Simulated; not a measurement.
All-electron atom: Kr2+ in [Ar] 3d9 4s2 4p4 4f1 (not the ground configuration). All-electron calculation, scalar-relativistic Kohn-Sham, XLYP, spin-unpolarised, spherical densities, point nucleus. Program: a radial shooting solver on a logarithmic mesh with Libxc functionals.

Normalised radial functions P(r) = r R(r), r in bohr:

r              4p
0.004632   0.0043
0.006228   0.0074
0.00844    0.0128
0.01135    0.0215
0.01538    0.0361
0.02068    0.0584
0.02802    0.0926
0.03768    0.1387
0.05106    0.1966
0.06865    0.2516
0.0923     0.2796
0.1251     0.2400
0.1682     0.1000
0.2279    -0.1386
0.3064    -0.3698
0.4153    -0.4396
0.5584    -0.2241
0.7567     0.2358
1.017      0.6877
1.379      0.8906
1.854      0.7448
2.512      0.4135
3.378      0.1505
4.542      0.0317
6.155      0.0031
8.275      0.0001
11.22      0.0000
15.08      0.0000

4p: eigenvalue -40.118 eV, 2 radial nodes at r = 0.193, 0.655 bohr, <r> = 1.61 bohr, 90 % of the charge inside 2.38 bohr.

The run behind this needed 0.12 s (wall time) on one thread of AMD EPYC 7R43. The host was shared with other jobs, which can slow a run.
